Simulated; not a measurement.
# Strength of the N–H bond: C2H7NSi → C2H6NSi + H

Gas-phase species: C2H7NSi `C=CN[SiH3]`, singlet; C2H6NSi `C=C[N][SiH3]`, doublet; H atom, doublet. 

Shapes, held fixed at every level: PBE0-D4/def2-TZVP. Flexible molecules stand in one conformer, not always the lowest. Programs: an electronic-structure code. The zero-point and thermal change to 298 K, harmonic and unscaled (PBE0-D4/def2-TZVP), is -30.8 kJ/mol.

```
                level                    kind  ΔH(298 K) (kJ/mol) core time (sum over the molecules)
          HF/def2-SVP            Hartree–Fock              +261.2                                  –
        HF/def2-TZVPP            Hartree–Fock              +258.7                                  –
 r2SCAN-D4/def2-TZVPP                meta-GGA              +358.6                               22 s
  B3LYP-D4/def2-TZVPP           global hybrid              +370.3                               28 s
  BHLYP-D4/def2-TZVPP           global hybrid              +366.5                               19 s
r2SCAN0-D4/def2-TZVPP           global hybrid              +361.1                               26 s
   wB97M-V/def2-TZVPP  range-separated hybrid              +381.1                               53 s
    B2PLYP/def2-TZVPP           double hybrid              +374.8                               27 s
```

B2PLYP/def2-TZVPP gives ΔH(298 K) = +374.8 kJ/mol; the levels span +258.7 to +381.1. The median of the levels is +363.8. Hartree–Fock misses the correlation of the pair that is broken and comes out low. No measured value is set beside it here. Spin contamination: C2H6NSi (⟨S²⟩ up to 0.94). Open shells run unrestricted. Core time is wall time times threads, on shared x86 and Arm servers, and rough.

Time and hardware: 26 timed runs behind this took 0.05 s to 1.8 min of wall time each (median 3.6 s), on 2 to 4 threads of AMD EPYC 7R13 or Intel Xeon Platinum 8488C (where recorded), plus one NVIDIA H100 GPU for 2 of the runs. Of these: B3LYP/def2-TZVPP single point, 0.15 s on 2 threads; PBE0-D4/def2-TZVP vibrational analysis (2 runs, 10 to 11 atoms), 71 to 86 s each on 2 to 4 threads, plus one NVIDIA H100 GPU for one of the runs. This isn't a like-for-like benchmark. Some hosts and some GPUs were shared, so the times are rough. The program was a development build.
